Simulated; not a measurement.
`O=C[SiH]([SiH3])[SiH3]` + `CCN` → `CCN[SiH3]` + `O=C[SiH2][SiH3]`  (cleavage of the Si–Si bond)

Gas-phase electronic energies from the program, PBE0-D4/def2-TZVP geometries. CCSD(T)/CBS adds triple-zeta CCSD(T) − MP2 to the extrapolated MP2 energy (def2 sets, frozen cores). DFT in def2-TZVPP. One conformer a species, not always the lowest.

`O=C[SiH]([SiH3])[SiH3]`:

Z-matrix (Å, degrees):
```
Si
C 1 1.931
Si 1 2.338 2 108.6
Si 1 2.343 2 106.9 3 -120.7
H 1 1.492 2 108.1 3 122.3
O 2 1.204 1 122.2 3 28.0
H 2 1.116 1 118.3 3 -153.3
H 3 1.488 1 109.1 2 174.7
H 3 1.486 1 110.4 2 54.9
H 3 1.485 1 109.6 2 -66.1
H 4 1.486 1 109.3 2 62.9
H 4 1.488 1 110.5 2 -57.2
H 4 1.487 1 109.8 2 -177.4
```

`CCN`:

```xyz
10

C    -0.778   -0.472    0.568
C    -0.066    0.602   -0.240
N     1.271    0.264   -0.700
H    -1.775   -0.145    0.878
H    -0.213   -0.721    1.471
H    -0.894   -1.389   -0.017
H     0.007    1.520    0.352
H    -0.666    0.860   -1.119
H     1.244   -0.567   -1.280
H     1.870    0.047    0.088
```

`CCN[SiH3]`:

```xyz
13

C     1.563    0.363   -1.134
C     0.138   -0.043   -0.810
N    -0.252    0.368    0.524
Si   -1.401   -0.474    1.479
H     2.260   -0.074   -0.417
H     1.844    0.039   -2.139
H     1.674    1.451   -1.094
H     0.051   -1.134   -0.864
H    -0.540    0.354   -1.579
H    -0.133    1.356    0.687
H    -1.423    0.169    2.819
H    -0.982   -1.898    1.581
H    -2.799   -0.476    0.947
```

`O=C[SiH2][SiH3]`:

```xyz
10

O     1.383    2.110    1.011
C     0.887    1.050    1.293
Si    0.828   -0.435    0.064
Si   -1.267   -0.417   -0.983
H     0.410    0.914    2.294
H     0.984   -1.693    0.846
H     1.934   -0.289   -0.916
H    -1.398   -1.589   -1.890
H    -1.426    0.834   -1.768
H    -2.336   -0.484    0.049
```

(1) Is it downhill or uphill in electronic energy at CCSD(T)/CBS, and by how much? (Best estimate.)

(2) What do these levels give: r2SCAN-D4, PBE0-D4, ωB97M-V, HF/def2-TZVPP, CCSD/def2-TZVPP, CCSD(T)/def2-TZVPP? (Best estimate.)

Largest T1 diagnostic among the species: 0.016.

Answers

(1) Computed: Downhill: ΔE = -33.3 kJ/mol.

(2) Computed: r2SCAN-D4 -26.9, PBE0-D4 -20.2, ωB97M-V -37.2, HF/def2-TZVPP -52.3, CCSD/def2-TZVPP -36.3, CCSD(T)/def2-TZVPP -33.1 kJ/mol.

The D4 term adds +3.2 kJ/mol with B3LYP and +2.0 kJ/mol with PBE0; it sums over pairs of atoms, weighted by their polarisabilities, and B3LYP, whose exchange is more repulsive, gets the larger term. From PBE to PBE0 (25 % exact exchange), in def2-TZVPP and without D4, ΔE moves by −5.4 kJ/mol. In def2-TZVPP, CCSD(T) changes the Hartree–Fock value by +19.2 kJ/mol (the triples alone add +3.2 kJ/mol) and MP2 changes it by +12.6 kJ/mol.

B3LYP here is the variant with VWN-RPA as its local correlation; programs differ in this.

Wall times of runs on species here (10 to 13 atoms): PBE0-D4/def2-TZVPP single point (4 runs), 1.2 to 10 s each; r2SCAN-D4/def2-TZVPP single point (4 runs), 2 to 14 s each; B97M-V/def2-TZVPP single point (3 runs), 3.3 to 21 s each; PBE0-D4/def2-TZVP relaxation (4 runs), 7.5 s to 1.7 min each; PBE0-D4/def2-TZVP vibrational analysis (3 runs), 47 s to 5 min each; CCSD(T)/def2-TZVPP single point (4 runs), 19 s to 4.7 min each. They ran on 2 to 4 threads of various AMD EPYC and Arm Neoverse processors (where recorded). Some hosts were shared, and the program was a development build.
